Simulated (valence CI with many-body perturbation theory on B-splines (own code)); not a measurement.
Md LXX: magnetic and hyperfine properties of the levels

Computed by valence CI with perturbative core correlation (CI+MBPT): four valence electrons over a frozen Dirac-Fock core [Ar] 3d10, a basis of 11 s, 11 p, 10 d, 8 f, 5 g, 2 h functions for each j, with the one-electron correlation potential Σ1 (screened to all orders), the two-electron term Σ2, the three-electron term Σ3, Breit, model QED; selected single and double excitations, second order for the rest, scaled by the run's own slope (own B-spline code, finite nucleus).

No measured spectrum was set against this ion. As an estimate, large intervals hold to a few tenths of a per cent, small ones and those within an open d or f shell to about a per cent. Among the levels kept, up to 610 cm⁻¹ of a level comes from second order outside the variational space, and about a tenth of that is noise between levels of different J, which matters for small intervals.

A/g_I is the dipole constant over the nuclear g factor μ/I (μ in nuclear magnetons, uniformly magnetised nucleus), B/Q the quadrupole constant per barn. Both hold the static response of the core; the bare values leave it out. Large factors of s and p1/2 electrons are usually good to 5 to 10 %; those of open d and f shells near neutrality can be off by tens of per cent, and small factors of p3/2, d and f electrons come from cancelling terms and can be off by a factor of two or in sign, in half-filled shells by more. B is blank for J = 1/2, where it vanishes, and for nearly pure S terms. Energies count from the lowest level. Levels with J = 0 are left out.

Levels are named by their leading jj configuration (3d3/2^4 stands for four electrons in 3d with j = 3/2), which in mixed levels can hold well under half, so a name can repeat and another be missing. Letters in brackets count levels of one name in rising energy.

```tsv
Level	E (Ry)	g	A/g_I (MHz)	A/g_I bare	B/Q (MHz/b)	B/Q bare
(4s^2 4p1/2 4p3/2) J=1	37.96	1.491	-689000	-676000	228000	222000
(4s^2 4p1/2 4p3/2) J=2	38.43	1.158	1090000	1060000	435000	425000
(4s 4p1/2^2 4p3/2) J=2	50.88	1.507	2610000	2540000	440000	429000
(4s 4p1/2^2 4p3/2) J=1	52.49	1.114	-2150000	-2100000	248000	242000
(4s^2 4p1/2 4d3/2) J=2	56.47	0.752	1020000	1000000	94800	93800
(4s^2 4p1/2 4d3/2) J=1	58.71	0.842	-885000	-860000	47800	47300
(4s^2 4p1/2 4d5/2) J=2	65.11	1.282	-551000	-536000	63300	62300
(4s^2 4p1/2 4d5/2) J=3	65.25	1.103	660000	646000	69000	68000
(4s 4p1/2^2 4d3/2) J=1	69.53	0.466	-2340000	-2280000	42200	41900
(4s 4p1/2^2 4d3/2) J=2	70.01	1.111	2530000	2470000	82000	81300
(4s^2 4p3/2^2) J=2	76.76	1.318	202000	194000	19400	19000
(4s 4p1/2^2 4d5/2) J=3	77.87	1.332	1660000	1620000	69500	68300
(4s 4p1/2^2 4d5/2) J=2	78.80	1.037	-1580000	-1530000	55600	54800
(4s^2 4p1/2 4f5/2) J=3	84.81	0.814	642000	629000	25600	23000
(4s^2 4p1/2 4f5/2) J=2	85.57	0.877	-603000	-585000	13600	11700
(4s^2 4p1/2 4f7/2) J=3	87.63	1.194	-430000	-418000	15900	12200
(4s^2 4p1/2 4f7/2) J=4	87.67	1.075	481000	471000	14000	9900
(4s 4p1/2 4p3/2^2) J=2 [a]	88.24	1.551	1560000	1520000	62400	60900
(4s 4p1/2 4p3/2^2) J=3	89.31	1.318	2380000	2320000	7390	7340
(4s 4p1/2 4p3/2^2) J=1 [a]	90.88	1.302	2480000	2420000	-314000	-306000
(4s 4p1/2 4p3/2^2) J=2 [b]	90.97	1.083	9390	7430	-31800	-31200
(4s 4p1/2 4p3/2^2) J=1 [b]	91.17	1.333	1170000	1140000	254000	249000
(4s^2 4p3/2 4d3/2) J=2	96.32	1.050	90700	88600	-12700	-12400
(4s^2 4p3/2 4d3/2) J=3	96.47	1.072	173000	170000	520000	510000
(4s^2 4p3/2 4d3/2) J=1	96.55	1.089	191000	186000	-215000	-211000
(4s 4p1/2^2 4f5/2) J=2	97.97	0.645	-1620000	-1570000	7060	5220
(4s 4p1/2^2 4f5/2) J=3	98.14	1.054	1630000	1590000	11500	9150
(4s 4p1/2^2 4f7/2) J=4	100.52	1.248	1250000	1220000	3520	-364
(4s 4p1/2^2 4f7/2) J=3	100.96	1.011	-1190000	-1160000	2860	-566
(4s^2 4p3/2 4d5/2) J=4	102.61	1.240	100000	98100	544000	532000
(4s^2 4p3/2 4d5/2) J=2	103.28	1.219	64000	63700	-298000	-291000
(4p1/2^2 4p3/2^2) J=2	103.78	1.304	277000	268000	24200	23700
(4s^2 4p3/2 4d5/2) J=3	104.55	1.212	109000	107000	-34200	-32900
(4s^2 4p3/2 4d5/2) J=1	104.96	1.071	-45800	-39900	71000	69600
(4s 4p1/2 4p3/2 4d3/2) J=1 [a]	106.42	1.110	895000	872000	-210000	-205000
```

The run behind this took 69 s on one thread of AMD EPYC 9R45 (Zen 5). The host was shared with other jobs.
